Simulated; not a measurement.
Input:
A basis named .json is the Basis Set Exchange file of that set.

Input:
```yaml
crystal:
  periodic: [false, false, false]
  atoms:
    - {symbol: F, position_ang: [-1.32388716, -0.37054190, 0.06138857]}
    - {symbol: Si, position_ang: [-0.01157226, 0.43205305, -0.00961660]}
    - {symbol: F, position_ang: [1.34188846, -0.30154062, -0.04642942]}
basis:
  gaussian:
    orbitals: cc-pV_Q+d_Z.json
total_charge: 1
magnetization: {spin_polarized: true, initial_magnetization: 1}
correlation: {method: ccsd_t, electrons: outside_noble_gas}
```

**Question.** Predict the final energy.

**Answer.** -488.31543 Eh (CCSD(T)/cc-pV(Q+d)Z). The basis has 174 functions.
